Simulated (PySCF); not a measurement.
Al2(mu-F)2(Cl)4 (Al₂Cl₄F₂), SMILES [F][Al]([Cl])[Cl].[Cl][Al]([Cl])[F] (of the two monomers; the molecule is their bridged dimer), neutral, multiplicity 1. Atoms are numbered in the order given.

```xyz
8

Al     0.0000     0.0000     1.4050
Al     0.0000     0.0000    -1.4050
F      1.1723     0.0000     0.0000
Cl     0.0000     1.8446     2.3669
Cl     0.0000    -1.8446     2.3669
F     -1.1723     0.0000     0.0000
Cl     0.0000     1.8446    -2.3669
Cl     0.0000    -1.8446    -2.3669
```

The structure is a stationary point at B3LYP-D3(BJ)/def2-SVP. The isomer is the one that the SMILES or the coordinates give; other isomers of the formula were not compared.

Calculation: B3LYP-D3(BJ)/def2-SVP (PySCF 2.14.0).

Frequencies are harmonic and unscaled.

Computed vibrational spectrum:
```json
[
 {"mode": "1", "ν (cm⁻¹)": "35", "IR (km/mol)": "0.7", "moving atoms (share of kinetic energy)": "Cl 86 %, F 13 %"},
 {"mode": "2", "ν (cm⁻¹)": "57", "IR (km/mol)": "0.0", "moving atoms (share of kinetic energy)": "Cl 100 %"},
 {"mode": "3", "ν (cm⁻¹)": "102", "IR (km/mol)": "0.0", "moving atoms (share of kinetic energy)": "Cl 99 %"},
 {"mode": "4", "ν (cm⁻¹)": "123", "IR (km/mol)": "0.0", "moving atoms (share of kinetic energy)": "Cl 76 %, Al 24 %"},
 {"mode": "5", "ν (cm⁻¹)": "141", "IR (km/mol)": "18.2", "moving atoms (share of kinetic energy)": "Cl 39 %, F 32 %, Al 29 %"},
 {"mode": "6", "ν (cm⁻¹)": "143", "IR (km/mol)": "22.8", "moving atoms (share of kinetic energy)": "Cl 66 %, Al 20 %, F 14 %"},
 {"mode": "7", "ν (cm⁻¹)": "185", "IR (km/mol)": "0.0", "moving atoms (share of kinetic energy)": "F 90 %, Cl 10 %"},
 {"mode": "8", "ν (cm⁻¹)": "200", "IR (km/mol)": "0.0", "moving atoms (share of kinetic energy)": "Al 67 %, Cl 16 %, F 16 %"},
 {"mode": "9", "ν (cm⁻¹)": "284", "IR (km/mol)": "25.3", "moving atoms (share of kinetic energy)": "F 70 %, Cl 26 %"},
 {"mode": "10", "ν (cm⁻¹)": "301", "IR (km/mol)": "0.0", "moving atoms (share of kinetic energy)": "Cl 74 %, Al 21 %"},
 {"mode": "11", "ν (cm⁻¹)": "423", "IR (km/mol)": "1.0", "moving atoms (share of kinetic energy)": "Cl 68 %, F 27 %"},
 {"mode": "12", "ν (cm⁻¹)": "452", "IR (km/mol)": "0.0", "moving atoms (share of kinetic energy)": "F 78 %, Al 21 %"},
 {"mode": "13", "ν (cm⁻¹)": "504", "IR (km/mol)": "0.0", "moving atoms (share of kinetic energy)": "F 62 %, Cl 20 %, Al 19 %"},
 {"mode": "14", "ν (cm⁻¹)": "566", "IR (km/mol)": "129.9", "moving atoms (share of kinetic energy)": "F 52 %, Al 48 %"},
 {"mode": "15", "ν (cm⁻¹)": "605", "IR (km/mol)": "522.8", "moving atoms (share of kinetic energy)": "Al 52 %, F 43 %"},
 {"mode": "16", "ν (cm⁻¹)": "641", "IR (km/mol)": "0.0", "moving atoms (share of kinetic energy)": "Al 68 %, Cl 32 %"},
 {"mode": "17", "ν (cm⁻¹)": "664", "IR (km/mol)": "0.0", "moving atoms (share of kinetic energy)": "Al 60 %, F 33 %"},
 {"mode": "18", "ν (cm⁻¹)": "666", "IR (km/mol)": "378.6", "moving atoms (share of kinetic energy)": "Al 72 %, Cl 27 %"}
]
```
